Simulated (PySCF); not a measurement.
Geometry (Å), X unknown:
```csv
atom,x,y,z
X1,0.01,0.00,0.00
Cl2,2.32,-0.02,-0.01
C3,0.02,1.95,0.00
N4,0.01,3.11,-0.01
C5,0.00,4.51,-0.02
H6,0.82,4.89,-0.64
H7,0.13,4.89,1.01
H8,-0.96,4.87,-0.42
Cl9,-2.31,0.02,0.02
C10,-0.01,-1.96,0.01
N11,-0.01,-3.12,0.02
C12,-0.01,-4.52,0.02
H13,-0.07,-4.90,-1.01
H14,-0.88,-4.89,0.59
H15,0.91,-4.90,0.49
```

Total charge 0, multiplicity 1, PBE0-D3(BJ)/def2-SVP geometry.

GIAO shieldings of the other atoms, PBE0, x2c-TZVPall-2c with free s on X and pcSseg-1 elsewhere, two-component X2C with screened spin–orbit coupling, gas phase (PySCF).

```tsv
atoms	spin-free (ppm)	with spin–orbit (ppm)
N4/N11	83.1	85.5
C3/C10	24.0	39.7
C5/C12	156.9	157.5
H6/H7/H8/H13/H14/H15	27.96	27.94
```

The difference holds spin–orbit coupling.

What is X, and roughly what is its own shielding with spin–orbit coupling?

## Answers

X is palladium (Pd); σ = 471 ppm at X1. The compound is trans-PdCl2(CNMe)2 (SMILES C[N+]#[C-]->[Pd]([Cl])([Cl])<-[C-]#[N+]C).

Run times: of two timed runs behind this (inputs of 15 atoms), the shorter needed 78 s of wall time and the longer 4.4 min, on one thread of AMD EPYC 9R45. The hosts were shared with other jobs.
